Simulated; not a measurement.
All-electron atom: W V in [Xe] 4f14 5d(3/2: 1, 5/2: 0) 6s1 (not the ground configuration). All-electron calculation, Dirac Kohn-Sham, relativistic LDA (MacDonald-Vosko exchange, VWN5 correlation), spin-unpolarised, spherical densities, finite nucleus; Fermi nuclear charge, rms radius 5.3658 fm. Program: a radial shooting solver on a logarithmic mesh with Libxc functionals.

Unscreened Slater integrals over Kohn-Sham orbitals (cm^-1). Large and small components are both included. Empty in this configuration: 5d5/2.

integral,value
"F0(6s1/2,6s1/2)",81663
"F0(6s1/2,5d3/2)",93751
"G2(6s1/2,5d3/2)",23178
"F0(6s1/2,4f7/2)",106580
"G3(6s1/2,4f7/2)",4360.8
"F0(6s1/2,4f5/2)",106690
"G3(6s1/2,4f5/2)",4287.8
"F0(6s1/2,5d5/2)",93250
"G2(6s1/2,5d5/2)",24461
"F0(5d3/2,5d3/2)",122770
"F2(5d3/2,5d3/2)",65021
"F0(5d3/2,4f7/2)",156020
"F2(5d3/2,4f7/2)",39258
"G3(5d3/2,4f7/2)",13713
"G5(5d3/2,4f7/2)",10710
"F0(5d3/2,4f5/2)",156280
"F2(5d3/2,4f5/2)",38717
"G1(5d3/2,4f5/2)",15090
"G3(5d3/2,4f5/2)",13327
"F0(5d3/2,5d5/2)",121370
"F2(5d3/2,5d5/2)",64285
"G2(5d3/2,5d5/2)",64228
"G4(5d3/2,5d5/2)",42894
"F0(4f7/2,4f7/2)",333020
"F2(4f7/2,4f7/2)",160890
"F4(4f7/2,4f7/2)",101470
"F6(4f7/2,4f7/2)",73150
"F0(4f7/2,4f5/2)",335470
"F2(4f7/2,4f5/2)",162100
"F4(4f7/2,4f5/2)",102240
"G2(4f7/2,4f5/2)",161470
"G4(4f7/2,4f5/2)",101860
"G6(4f7/2,4f5/2)",73441
"F0(4f7/2,5d5/2)",152870
"F2(4f7/2,5d5/2)",37553
"F4(4f7/2,5d5/2)",18000
"G1(4f7/2,5d5/2)",14509
"G3(4f7/2,5d5/2)",12857
"G5(4f7/2,5d5/2)",10075
"F0(4f5/2,4f5/2)",337960
"F2(4f5/2,4f5/2)",163360
"F4(4f5/2,4f5/2)",103050
"F0(4f5/2,5d5/2)",153110
"F2(4f5/2,5d5/2)",37029
"F4(4f5/2,5d5/2)",17637
"G1(4f5/2,5d5/2)",13947
"G3(4f5/2,5d5/2)",12465
"G5(4f5/2,5d5/2)",9790.7
"F0(5d5/2,5d5/2)",120040
"F2(5d5/2,5d5/2)",63643
"F4(5d5/2,5d5/2)",42507

Run time: the calculation behind this took 0.18 s of wall time on one thread (processor not recorded).
